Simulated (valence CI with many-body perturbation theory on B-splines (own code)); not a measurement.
## No31+: calculated level list

Method: configuration interaction combined with many-body perturbation theory (CI+MBPT): three valence electrons over a frozen Dirac-Fock core [Xe] 4f14, a basis of 7 s, 7 p, 8 d, 6 f, 4 g, 1 h functions for each j, with the one-electron correlation potential Σ1, the two-electron term Σ2, the three-electron term Σ3, Breit, model QED; selected CI, second order for the rest, scaled by the run's own slope (own B-spline code, finite nucleus).

The last digits are not significant, and no measured levels were compared; by estimate large intervals hold to a few tenths of a per cent, small ones and those within an open d or f shell to about a per cent. The list stops below the first excitations out of the core.

Levels 1 to 19 of 19, with energies above the lowest level, (5d3/2^3) J=3/2. "Leading %" is the weight of the configuration and term that name the level; weights of strongly mixed levels are sums over their largest components and can fall short. In the jj column 3d3/2^4 stands for four electrons in 3d with j = 3/2.

```csv
No.,Configuration,Term,J,E (cm⁻¹),Leading %,Leading jj,g
1,5d3,4F,3/2,0,43,5d3/2^3 (99 %),0.735
2,5d3,4F,5/2,159050,81,5d3/2^2 5d5/2 (99 %),1.061
3,5d3,4P,3/2,171010,38,5d3/2^2 5d5/2 (99 %),1.175
4,5d3,2G,7/2,182480,50,5d3/2^2 5d5/2 (98 %),1.042
5,5d3,2H,9/2,182930,48,5d3/2^2 5d5/2 (100 %),1.036
6,5d3,4P,1/2,182980,57,5d3/2^2 5d5/2 (100 %),1.812
7,5d3,2D,5/2,232880,46,5d3/2^2 5d5/2 (97 %),1.234
8,5d3,4F,7/2,338070,68,5d3/2 5d5/2^2 (99 %),1.132
9,5d3,4F,9/2,349510,50,5d3/2 5d5/2^2 (99 %),1.137
10,5d3,4P,3/2,357980,40,5d3/2 5d5/2^2 (100 %),1.114
11,5d3,2P,1/2,364370,57,5d3/2 5d5/2^2 (100 %),1.519
12,5d3,4P,5/2,366110,44,5d3/2 5d5/2^2 (97 %),1.315
13,5d3,2H,11/2,370550,100,5d3/2 5d5/2^2 (100 %),1.088
14,5d3,2D,5/2,386750,45,5d3/2 5d5/2^2 (98 %),1.088
15,5d3,2F,7/2,387810,77,5d3/2 5d5/2^2 (99 %),1.088
16,5d3,2D,3/2,430420,81,5d3/2 5d5/2^2 (97 %),0.873
17,5d3,2G,9/2,528050,49,5d5/2^3 (99 %),1.171
18,5d3,2P,3/2,555120,43,5d5/2^3 (98 %),1.154
19,5d3,2D,5/2,577790,59,5d5/2^3 (98 %),1.174
```

The ionisation energy to 5d2 3F_2 of the next ion comes out as 971.59 eV (NIST: 969 ± 4 eV (theoretical)). All 19 levels together are meant to be complete up to 844900 cm⁻¹.

The calculation behind this took 54 s of wall time on one thread of Intel Xeon at 2.3 GHz. The host was shared with other jobs.
